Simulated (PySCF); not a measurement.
Geometry (Å), atoms numbered from 1 in this order:
```xyz
5

Cu    0.2302    0.0930   -0.0820
C     0.2313    0.1049    1.7439
O     0.2219    0.1090    2.8744
S     0.2832    0.1023   -2.2206
H    -0.9667   -0.4093   -2.3157
```

Geometry: PBE0-D3(BJ)/def2-SVP; GIAO shifts from PySCF 2.14, gas phase, non-relativistic, averaged over equivalent atoms.

At PBE0/pcSseg-1 (pcSseg-2 on Cu) (136 basis functions, 11 s wall time on 1 thread of an Arm Neoverse V1, shared host):
| atoms | δ (ppm) |
| --- | --- |
| C2 | 171.9 |
| O3 | 376.2 |
| S4 | -261.2 |
| H5 | -0.26 |

Referencing at the same level of theory: ¹³C (σref 184.41), ¹H (σref 31.27) against TMS; H2O for ¹⁷O (σref 334.56); ³³S (σref 495.66) against CS2.

Estimate the result of repeating the calculation with PBE/pcSseg-1 (pcSseg-2 on Cu).

## Answers


| atoms | δ at PBE/pcSseg-1 (pcSseg-2 on Cu) | change |
| --- | --- | --- |
| C2 | 163.1 | -8.8 |
| O3 | 366.1 | -10.1 |
| S4 | -199.3 | +61.9 |
| H5 | 0.31 | +0.57 |

References, each an isolated molecule treated in the same way: ¹³C (180.03 ppm), ¹H (31.20 ppm) against TMS; ¹⁷O (334.63 ppm) vs H2O; CS2 for ³³S (490.84 ppm).

The largest change is at S4 (sulfur bonded to Cu, H). Cost: 136 basis functions, 15 s wall time on 1 thread of an Arm Neoverse V1, shared host.

Unscaled 17O shifts of doubly bonded oxygen tend to come out too high, by tens of ppm or more. Experimental scales use liquid or dissolved standards, which lie at an offset from isolated H2O (liquid H2O: subtract about 36 ppm).
